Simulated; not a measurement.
CH3N, SMILES `C=N` (charge 0, multiplicity 3).

Cartesian coordinates (Å):
```xyz
5

C     -0.4211    -0.0531     0.1191
N      0.8050     0.1751    -0.4410
H     -0.9681    -0.9278    -0.2301
H     -1.0178     0.8216     0.3741
H      1.6019    -0.0158     0.1779
```
Charge 0, spin multiplicity 3.

Problem. Give the CASSCF energy and the corrected energy for frozen-core SC-NEVPT2@CASSCF(2e,2o)/cc-pVTZ // B3LYP-D3(BJ)/def2-TZVP run with an electronic-structure code.

Solution. 
A triplet with two electrons in two active orbitals is a single configuration, so the natural occupations are 1.00, 1.00 by construction and CASSCF coincides with restricted open-shell Hartree–Fock. The CASSCF energy is -93.9924 Ha and the corrected energy is -94.3240 Ha.
